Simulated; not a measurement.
Species: Ts. Configuration: [Rn] 5f14 6d10 7s1.75 7p5 6f0.25 (fractional occupations, a model configuration). Method: scalar-relativistic Kohn-Sham, exchange-only r2SCAN, spin-unpolarised, spherical densities, finite nucleus; meta-GGA in the generalised Kohn-Sham scheme; Fermi nuclear charge, rms radius 6.13 fm (estimated from 0.836 A^(1/3) + 0.57 fm); computed with a radial shooting solver on a logarithmic mesh with Libxc functionals. Some entries of the table are withheld. Estimate them.

orbital,occ.,eigenvalue (eV),<1/r> (bohr^-1),<r^2> (bohr^2)
1s,2,-217492.0,211.8,0.0001192
2s,2,-45371.77,49.94,0.001722
2p,6,-32887.25,33.38,0.001900
3s,2,-12328.76,17.52,0.01133
3p,6,-9013.784,13.10,0.01422
3d,10,-7186.266,11.66,0.01229
4s,2,-3625.771,7.605,0.05055
4p,6,-2554.047,5.997,0.06613
4d,10,-1857.435,5.328,0.07165
4f,14,-1236.438,4.944,0.06411
5s,2,-995.4471,3.598,(1)
5p,6,-637.4353,2.883,0.2646
5d,10,-378.2587,(2),0.3346
6s,2,-210.1329,1.690,0.7583
5f,14,-143.5272,2.067,0.4511
6p,6,-106.8606,1.292,1.179
6d,10,-33.3966,0.9636,2.064
7s,1.75,-26.4976,0.6946,(3)
7p,5,-7.2933,0.4500,8.974
6f,0.25,-0.0522,0.02021,3192

Answer. 
(1) 5s <r^2> (bohr^2): 0.1931
(2) 5d <1/r> (bohr^-1): 2.476
(3) 7s <r^2> (bohr^2): 3.977

Time and hardware: the calculation behind this took 0.28 s on one thread (processor not recorded).
